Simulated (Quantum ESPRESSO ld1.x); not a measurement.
Task: All-electron atom: Es2+ in [Hg] 5f11 6p4 6d2 (not the ground configuration). All-electron calculation, Dirac Kohn-Sham, LDA (Slater exchange, VWN5 correlation), spin-unpolarised, spherical densities, point nucleus; open shells are shared between the two j in proportion to 2j + 1. Program: ld1.x of Quantum ESPRESSO 7.5.

Spin-orbit splittings of the eigenvalues, e(l+1/2) - e(l-1/2), with zeta = 2 splitting/(2l+1) and mean radii in bohr:

| shell | occ. | splitting (eV) | zeta (eV) | <r> j=l-1/2 | <r> j=l+1/2 |
|---|---|---|---|---|---|
| 2p | 6 | 5552 | 3701 | 0.04024 | 0.05149 |
| 3p | 6 | ? | ? | 0.1229 | 0.1430 |
| 3d | 10 | 252.2 | 100.9 | 0.1227 | 0.1285 |
| 4p | 6 | 352.6 | 235.1 | 0.2809 | 0.3196 |
| 4d | 10 | 62.84 | 25.13 | 0.3134 | 0.3245 |
| 4f | 14 | 17.34 | 4.955 | 0.3077 | 0.3130 |
| 5p | 6 | 91.02 | 60.68 | 0.5958 | 0.6776 |
| 5d | 10 | 13.46 | 5.383 | 0.7426 | 0.7707 |
| 5f | 11 | 1.865 | 0.5327 | 1.095 | 1.130 |
| 6p | 4 | 14.65 | 9.766 | 1.405 | 1.660 |
| 6d | 2 | 0.9796 | 0.3919 | 2.396 | 2.516 |

Estimate the 3p splitting.

Result: 1304 eV (zeta = 869.3 eV).

The run behind this needed 0.95 s of wall time on one thread of Intel Xeon at 2.6 GHz. The host was shared, so the time is rough.
